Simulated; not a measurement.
Coulomb parameter of the 5f shell of the neptunium ion Np2+ in the model configuration [Rn] 5f4 7s1, as a second difference U = [E(n + 1) + E(n - 1) - 2 E(n)] / (1)^2 with all orbitals relaxed. "Bare": the charge of the atom changes with n. "Screened": the 7s shell takes up the change at fixed total charge, which measures U(5f,5f) + U(7s,7s) - 2 U(5f,7s). Calculated with a radial shooting solver on a logarithmic mesh with Libxc functionals: Dirac Kohn-Sham, PBEsol, spin-unpolarised, spherical densities, finite nucleus; open shells are shared between the two j in proportion to 2j + 1; Fermi nuclear charge, rms radius 5.7436 fm.

[
 {"case": "start", "configuration": "[Rn] 5f4 7s1", "E - E(n) (eV)": "0.000"},
 {"case": "bare +1", "configuration": "[Rn] 5f5 7s1", "E - E(n) (eV)": "-12.931"},
 {"case": "bare -1", "configuration": "[Rn] 5f3 7s1", "E - E(n) (eV)": "25.556"},
 {"case": "screened +1", "configuration": "[Rn] 5f5", "E - E(n) (eV)": "-1.440"},
 {"case": "screened -1", "configuration": "[Rn] 5f3 7s2", "E - E(n) (eV)": "4.783"}
]

U(bare) = 12.625 eV, U(screened by 7s) = 3.343 eV.

Run times: 5 timed runs behind this took 0.21 to 0.23 s of wall time each (median 0.22 s), on one thread (processor not recorded).
